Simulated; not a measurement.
Program: an electronic-structure code. Geometries: PBE0-D4/def2-TZVP. ΔE: electronic, gas phase. CCSD(T)/CBS adds triple-zeta CCSD(T) − MP2 to the extrapolated MP2 energy (def2 sets, frozen cores). This one scheme is used for every species. DFT in def2-TZVPP. B3LYP here is the variant with VWN-RPA as its local correlation; programs differ in this. Each species was taken in one conformer, which may not be the lowest.

Reaction (cleavage of the Si–Al bond): `F[Si](F)(F)[AlH2]` + CH₃SH → `CS[Si](F)(F)F` + `[AlH3]`

```csv
level,ΔE (eV)
LDA (SPW92),-0.58
B3LYP-D4,-0.63
BHLYP-D4,-0.68
B2PLYP,-0.63
RPA@PBE/def2-TZVPP,-0.61
CCSD/def2-SVP,-0.64
HF/def2-TZVPP,-0.67
SCS-MP2/def2-QZVPP,-0.70
```

What does CCSD(T)/CBS give? (Best estimate.)

The program gave: -0.65 eV. The listed levels differ from it by 0.07, 0.02, -0.03, 0.02, 0.04, 0.01, -0.02, -0.05 eV.

Largest T1 diagnostic among the species: 0.012.

The D4 term adds −0.08 eV with B3LYP and −0.04 eV with PBE0; it sums over pairs of atoms, weighted by their polarisabilities, and B3LYP, whose exchange is more repulsive, gets the larger term. Leaving LDA and LC-ωPBE aside and taking each functional with its dispersion term where it has one, the values, not all of them listed here, spread over 0.31 eV, from B97M-V to PBE-D4. LDA lies −0.08 eV from PBE without D4.

CCSD(T)/CBS has its own doubt, a few kJ/mol and more with outer-core shells, so smaller differences from it don't rank the levels.

Wall-clock times of runs on species here (4 to 9 atoms): PBE-D4/def2-TZVPP single point (4 runs), 0.4 to 3.7 s each; B3LYP-D4/def2-TZVPP single point (4 runs), 0.5 to 7.5 s each; CCSD(T)/def2-QZVPP single point (2 runs), 4.9 to 14 s each; PBE0-D4/def2-TZVP vibrational analysis (4 runs), 6 s to 2.6 min each. They ran on 2 to 4 threads of Arm Neoverse V1 or Intel Xeon 6975P-C (where recorded). Some hosts were shared, and the program was a development build.
